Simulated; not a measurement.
A set of 12 reactions (ligand exchange), with CCSD(T)/CBS values in kJ/mol:

```
                                                                                     reaction      ΔE
                                              `B[CH]([GeH3])Br` + HBr → `[GeH3][Br]` + `BCBr`   -90.8
                         `O[SiH2]C(F)Br` + `[CH3][AlH][OH]` → `[CH3][AlH][O][SiH2]O` + `FCBr`  -146.1
                            `B[SiH2]OC[SiH3]` + `NC(O)(F)F` → `OC(F)(F)N[SiH3]` + `B[SiH2]OC`   -66.4
                                         `C[Se][InH2]` + `CCNC` → `CC[N](C)[InH2]` + `C[SeH]`    92.0
                 `[OH][GeH2][SiH](O)O` + `O[SiH](O)O` → `[OH][GeH2][O][SiH](O)O` + `O[SiH2]O`   -59.3
               `C=[C]([SiH3])[InH2]` + `[NH2][GaH][OH]` → `[OH][GaH][NH][InH2]` + `C=C[SiH3]`   -44.9
                                           `ClC[SiH2][SnH3]` + HBr → `ClC[SiH2]Br` + `[SnH4]`   -62.4
                     `[BH2][SnH]([OH])[OH]` + `N[SiH]1CN1` → `BN[SiH]1CN1` + `[OH][SnH2][OH]`  -147.6
                                      `[SiH3]C([SiH3])I` + `CNC` → `CN(C)[SiH3]` + `[SiH3]CI`   -35.3
                                                `C[O][AlH][F]` + NH₃ → `C[O][AlH][NH2]` + H–F    98.3
                            `[BH2][AlH][OH]` + `N[SiH2][TeH]` → `B[Te][SiH2]N` + `[OH][AlH2]`  -106.3
`[SiH3]C=C([SiH3])[SiH3]` + `B[SiH](O)[SiH3]` → `B[SiH]([SiH3])O[SiH3]` + `C=C([SiH3])[SiH3]`  -116.8
```

Computed with an electronic-structure code on PBE0-D4/def2-TZVP structures; ΔE is electronic, products minus reactants. CBS: MP2 limit from def2 TZ/QZ plus the TZ coupled-cluster correction, frozen cores. This one scheme is used for every species. Functionals use def2-TZVPP. B3LYP here is the variant with VWN-RPA as its local correlation; programs differ in this. def2 core potentials past Kr. For Br, Ga, Ge, I, In, Se, Sn, Te outer-core shells are correlated without core-valence functions, which leaves a few kJ/mol of doubt a bond. Scalar relativity is left out up to krypton. Each species was taken in one conformer, which may not be the lowest. Close contacts that the SMILES don't draw, and that count in the energies: Br···B 2.32 Å in `BCBr`.

(1) Give the mean, mean absolute and largest difference (level minus CCSD(T)/CBS, kJ/mol) for: PBE-D4, PBE0-D4, ωB97X-V, r2SCAN, PBE0, B3LYP, HF/def2-TZVPP, SCS-MP2/def2-TZVPP, CCSD/def2-TZVPP, HF/def2-QZVPP, MP2/def2-QZVPP, SCS-MP2/def2-QZVPP, HF/CBS(def2), CCSD/CBS(def2). (Best estimate.)

The largest T1 diagnostic in the set is 0.016, for `CC[N](C)[InH2]` (customary mark 0.02).

CCSD(T)/CBS is a level of theory with its own doubt, and the functionals carry their triple-zeta basis error, so these figures describe this set and don't rank the functionals.

Answers

(1) The program gave:
```
             level  mean  mean absolute  largest
            PBE-D4   5.4            8.1     21.3
           PBE0-D4   3.5            6.2     14.0
           ωB97X-V   0.2            3.2      9.0
            r2SCAN  -0.3            4.3    -10.2
              PBE0   3.2            6.5     16.0
             B3LYP  -0.8            6.5     13.5
     HF/def2-TZVPP  -7.1           17.7     32.0
SCS-MP2/def2-TZVPP  -4.5            5.0    -13.8
   CCSD/def2-TZVPP  -1.7            3.5     -7.0
     HF/def2-QZVPP  -7.8           18.4    -32.3
    MP2/def2-QZVPP  -3.1            3.3    -11.8
SCS-MP2/def2-QZVPP  -3.9            4.4    -11.7
      HF/CBS(def2)  -7.9           18.5    -32.6
    CCSD/CBS(def2)  -0.1            2.7      6.5
```

Wall-clock times of runs on species here (2 to 15 atoms): PBE-D4/def2-TZVPP single point (47 runs), 0.2 to 10 s each on 2 to 8 threads, plus one NVIDIA H100 GPU for 2 of the runs; PBE0-D4/def2-TZVPP single point (47 runs), 0.15 to 14 s each on 2 to 8 threads, plus one NVIDIA H100 GPU for 2 of the runs; CCSD(T)/def2-QZVPP single point (6 runs), 0.75 to 30 s each on 2 threads, plus one NVIDIA H100 GPU for 2 of the runs; MP2/def2-QZVPP single point (41 runs), 4.4 to 56 s each on 2 to 8 threads, plus one NVIDIA H100 GPU for 3 of the runs; CCSD(T)/def2-TZVPP single point (47 runs), 0.25 s to 14 min each on 2 to 8 threads, plus one NVIDIA H100 GPU for 4 of the runs; PBE0-D4/def2-TZVP vibrational analysis (34 runs), 1.2 s to 7.5 min each on 2 to 8 threads. They ran on various AMD EPYC, Arm Neoverse and Intel Xeon processors (where recorded). Some hosts and some GPUs were shared with other jobs. The program was a development build.
